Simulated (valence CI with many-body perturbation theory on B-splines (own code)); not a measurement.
Ladder of approximations for No19+

Computed by relativistic CI+MBPT: five valence electrons over a frozen Dirac-Fock core [Xe] 4f14 5d10, a basis of 7 s, 7 p, 7 d, 7 f, 4 g, 2 h functions for each j, with the one-electron correlation potential Σ1 (screened to all orders), the two-electron term Σ2, the three-electron term Σ3, Breit, model QED; selected single and double excitations, second order for the rest, scaled by the run's own slope (own B-spline code, finite nucleus).

No measured spectrum was set against this ion. As an estimate, terms of the open shell hold to a few per cent of their energy, and close levels can change places; configurations with another count of f electrons can be misplaced by thousands of cm⁻¹. Core correlation moves these levels by up to 21000 cm⁻¹, and in measured spectra 5 to 20 % of such shifts remained as error; rates that hang on mixing are uncertain with them. Among the levels kept, up to 570 cm⁻¹ of a level comes from second order outside the variational space, and about a tenth of that is noise between levels of different J, which matters for small intervals. Only levels of the ground parity were solved; by the run's estimate the other parity begins above the list, which can be wrong where configurations are misplaced.

Each rung adds one term. CI alone is the Dirac-Coulomb CI over the frozen core; QED comes last and gives the full result, which names the levels. Energies are above (5f5/2^3 6s^2) J=9/2 on the same rung, in cm⁻¹. A blank means that the level has no clear partner on that rung.

Levels are named by their leading jj configuration (3d3/2^4 stands for four electrons in 3d with j = 3/2), which in mixed levels can hold well under half, so a name can repeat and another be missing. Letters in brackets count levels of one name in rising energy.

```tsv
Level	CI alone	Σ1	Σ2	Σ3	Breit	QED	Full
(5f5/2^3 6s^2) J=3/2	17107	-30	+365	+333	+313	+49	18138
(5f5/2^2 5f7/2 6s^2) J=11/2 [a]	23693	+1016	+673	-37	-821	+114	24638
(5f5/2^3 6s^2) J=5/2	30589	+134	-448	+234	+116	+27	30651
(5f5/2^2 5f7/2 6s^2) J=9/2 [a]	35374	+966	+898	-70	-686	+114	36596
(5f5/2^2 5f7/2 6s^2) J=13/2	39237	+1331	+291	-29	-1083	+175	39922
(5f5/2^2 5f7/2 6s^2) J=3/2 [a]	39155	+1029	+1172	+467	-492	+161	41492
(5f5/2^2 5f7/2 6s^2) J=5/2 [a]	41079	+979	+502	+71	-595	+122	42158
(5f5/2^2 5f7/2 6s^2) J=7/2 [a]	42914	+1040	+772	-30	-692	+124	44127
(5f5/2^2 5f7/2 6s^2) J=15/2	50964	+1453	-622	-53	-1213	+181	50710
(5f5/2^2 5f7/2 6s^2) J=7/2 [b]	50738	+1163	-314	+120	-705	+129	51130
(5f5/2^2 5f7/2 6s^2) J=11/2 [b]	56807	+1192	+255	+311	-841	+159	57883
(5f5/2^2 5f7/2 6s^2) J=3/2 [b]	57503	+1019	-207	+379	-485	+160	58368
(5f5/2^2 5f7/2 6s^2) J=1/2	58009	+1160	-523	+566	-552	+151	58810
(5f5/2^2 5f7/2 6s^2) J=5/2 [b]	58028	+978	-170	+384	-444	+124	58901
(5f5/2^2 5f7/2 6s^2) J=9/2 [b]				+57	-1019	+206	61208
(5f5/2 5f7/2^2 6s^2) J=13/2 [a]	60285	+1762	+453	-75	-1370	+236	61290
(5f5/2 5f7/2^2 6s^2) J=9/2 [a]	68550	+1888	+593	-72	-1361	+269	69867
(5f5/2 5f7/2^2 6s^2) J=7/2 [a]	69083	+1494	+2228	-97	-1376	+236	71569
(5f5/2 5f7/2^2 6s^2) J=15/2	72102	+2001	-823	-65	-1674	+259	71799
(5f5/2 5f7/2^2 6s^2) J=11/2 [a]	73092	+1885	+638	-200	-1455	+221	74181
(5f5/2 5f7/2^2 6s^2) J=3/2 [a]	70913	+1910	+1874	+468	-1167	+269	74267
(5f5/2 5f7/2^2 6s^2) J=5/2 [a]			+1332	+250	-1342	+250	80430
(5f5/2 5f7/2^2 6s^2) J=9/2 [b]				-737	+3554	+595	82592
(5f5/2 5f7/2^2 6s^2) J=1/2	81378	+1833	+1593	+605	-1135	+292	84566
(5f5/2 5f7/2^2 6s^2) J=11/2 [b]	83462	+1932	+972	+81	-1631	+262	85078
(5f5/2 5f7/2^2 6s^2) J=7/2 [b]	84840	+1650	-545	+225	-986	+205	85389
(5f5/2^2 6s^2 6p1/2) J=9/2				-114	+270	+740	86576
(5f5/2 5f7/2^2 6s^2) J=13/2 [b]	87852	+2018	-110	+355	-1562	+280	88832
(5f5/2 5f7/2^2 6s^2) J=3/2 [b]				+415	-769	+320	90015
(5f5/2 5f7/2^2 6s^2) J=17/2	94615	+2156	-2603	-50	-1806	+277	92589
(5f5/2 5f7/2^2 6s^2) J=5/2 [b]				-372	+1929	+436	94353
```

The middle columns are the shifts that each term adds.

Task: How does the ionisation energy move along the ladder, and which term matters most?

Result: CI alone 398.71, + Σ1 401.24, + Σ2 403.90, + Σ3 403.75, + Breit 403.79, + QED 403.89 eV. The largest step is Σ2, 2.66 eV, with Σ1 about as large (2.53). NIST lists 422 ± 21 eV (theoretical).

The run behind this took 15 min (wall time) on one thread of Intel Xeon at 2.3 GHz. The host was shared with other jobs, which can slow a run.
